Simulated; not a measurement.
A geometry optimisation was started from the structure below. [GeH(SiH3)2]+, start shape: T-shaped; pre-relaxed with PBE-D3(BJ)/def2-TZVP. The geometry shown is the pre-relaxed one.

```xyz
10

Ge    -0.5053     0.0000     0.5753
H     -1.5957     0.0000     1.6854
Si    -1.4215     0.0000    -1.6593
H     -0.2923     0.0000    -2.6235
H     -2.2472    -1.2430    -1.6671
H     -2.2472     1.2430    -1.6671
Si     1.8025     0.0000     1.2896
H      1.8430     0.0000     2.7738
H      2.3318    -1.2382     0.6464
H      2.3318     1.2382     0.6464
```
Charge +1, spin multiplicity 1.

### Question
Where does a relaxation with frozen-core MP2/def2-TZVP, restricted take it?

### Answer
After 5 energy evaluations the energy has fallen by 2.58 kJ/mol and the intended bonds are there, in a shape that is trigonal planar. The pre-relaxation had already turned the T into this shape, so the atoms barely move (RMSD 0.02 Å). The end point (Cs): first-order saddle, 53i cm⁻¹. The lowest imaginary mode moves mainly H10, H9, H8. The symmetry of the start probably held the run here.
Followed downhill from there, the structure relaxes by a further 0.57 kJ/mol and now the bonds are those of the previous point, in a shape that is trigonal planar (now against before: another conformation, H–Si–Ge–Si torsions 8/9/111/112/130° against 0/59/121/180°). The end point (C2): minimum.

Final distances Ge1–H2 1.532 Å, Ge1–Si3 2.414 Å, Ge1–Si7 2.414 Å; angles at Ge1 114, 114, 133°.

Bonds are judged by distance (1.2 times the sum of covalent radii, 1.32 for bridging hydrogen, 1.5 where pieces are held stiffly; atoms across a flat four-ring of two O, N, S or halogen bridges, and doubly bridged s-block atoms, are not joined).
